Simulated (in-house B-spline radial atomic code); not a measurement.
Inner levels of flerovium as electrons are removed. A shift is the extra binding of the orbital against the neutral atom ([Rn] 5f14 6d10 7s2 7p1/2(2)). The density at the nucleus is averaged over the nuclear charge. Computed with a B-spline radial code for spherical atoms: Dirac-Hartree-Fock, jj configuration that fills j = l - 1/2 first, finite nuclei.

For ions that NIST doesn't list, the configuration is carried over from the isoelectronic series.

A number in brackets counts the electrons of a j subshell.

| ion | configuration | shift of 3d3/2 (eV) | shift of 2p3/2 (eV) | shift of 3s1/2 (eV) | radius of 3d3/2 (bohr) | radius of 2p3/2 (bohr) | radius of 3s1/2 (bohr) | Σ<r²> (bohr²) | change of density at nucleus (bohr⁻³) |
| --- | --- | --- | --- | --- | --- | --- | --- | --- | --- |
| Fl81+ | [Ar] 3d10 4s2 4p1/2(2) 4p3/2(1) | 5606.51 | 5875.05 | 5611.84 | 0.099224 | 0.043579 | 0.10183 | 0.49288 | -1743.9 |
| Fl82+ | [Ar] 3d10 4s2 4p1/2(2) | ? | ? | ? | ? | ? | ? | ? | ? |
| Fl83+ | [Ar] 3d10 4s2 4p1/2(1) | 5883.6 | 6188.84 | 5887.61 | 0.098959 | 0.043554 | 0.10168 | 0.38448 | -43796.3 |
| Fl84+ | [Ar] 3d10 4s2 | ? | ? | ? | ? | ? | ? | ? | ? |
| Fl85+ | [Ar] 3d10 4s1 | 6175.54 | 6521.55 | 6174.81 | 0.098667 | 0.043525 | 0.10159 | 0.29117 | -338383 |
| Fl86+ | [Ar] 3d10 | 6321.1 | 6685.25 | 6314.98 | 0.098533 | 0.043511 | 0.10153 | 0.24413 | -584000 |

Problem. Fill in the row of Fl82+.

Solution. shift of 3d3/2 (eV): 5737.34; shift of 2p3/2 (eV): 6020.03; shift of 3s1/2 (eV): 5740.74; radius of 3d3/2 (bohr): 0.099116; radius of 2p3/2 (bohr): 0.04357; radius of 3s1/2 (bohr): 0.10177; Σ<r²> (bohr²): 0.43083; change of density at nucleus (bohr⁻³): 7679.5.

Problem. Fill in the row of Fl84+.

Solution. shift of 3d3/2 (eV): 6030.7; shift of 2p3/2 (eV): 6358.78; shift of 3s1/2 (eV): 6035.3; radius of 3d3/2 (bohr): 0.098801; radius of 2p3/2 (bohr): 0.043538; radius of 3s1/2 (bohr): 0.10158; Σ<r²> (bohr²): 0.33873; change of density at nucleus (bohr⁻³): -96191.3.

Timing: 7 timed runs behind this took 0.31 to 1.9 s of wall time each (median 0.47 s), on one thread (processor not recorded).
